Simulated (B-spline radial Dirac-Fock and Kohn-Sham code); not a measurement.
# Two-hole binding energies of Bh⁸⁴⁺

System: the Bh⁸⁴⁺ ion, [Ar] 3d5 (predicted ground configuration).

Model: Dirac-Fock (average of configuration) total-energy differences with a finite nucleus, the Breit interaction including its frequency dependence, and self-energy and vacuum-polarisation corrections. Program: a radial finite-basis atomic code. U is the two-hole binding energy less the two single-hole energies, the effective repulsion of the holes after relaxation. Each two-hole energy is an average over J within one jj subconfiguration.

```
          holes  E(a) (eV)  E(b) (eV)  E(ab) (eV)  U (eV)
           1s⁻²   176255.6   176255.6    355421.9  2910.7
   1s⁻¹ 2p1/2⁻¹   176255.6    39988.4    217268.1  1024.1
   1s⁻¹ 2p3/2⁻¹   176255.6    31615.0    208541.6   671.0
   1s⁻¹ 3p1/2⁻¹   176255.6    15106.7    191748.6   386.4
   1s⁻¹ 3p3/2⁻¹   176255.6    12917.9    189467.8   294.2
           2s⁻²    40972.9    40972.9     82496.0   550.2
   2s⁻¹ 2p1/2⁻¹    40972.9    39988.4     81507.0   545.8
2p1/2⁻¹ 2p3/2⁻¹    39988.4    31615.0     72150.3   546.9
   2s⁻¹ 3p3/2⁻¹    40972.9    12917.9           ?       ?
2p1/2⁻¹ 3p3/2⁻¹    39988.4    12917.9     53172.6   266.3
   2p3/2⁻¹ 3s⁻¹    31615.0    15526.8     47409.4   267.7
2p3/2⁻¹ 3p1/2⁻¹    31615.0    15106.7     47010.8   289.2
3p1/2⁻¹ 3p3/2⁻¹    15106.7    12917.9     28225.5   200.9
        3p3/2⁻²    12917.9    12917.9     26025.5   189.6
```

Problem. Give the missing two-hole energy and U.

Solution. E(ab) = 54144.6 eV and U = 253.8 eV.

Values without a named source are computed, but for edge energies of neutral atoms, which are taken from tables.
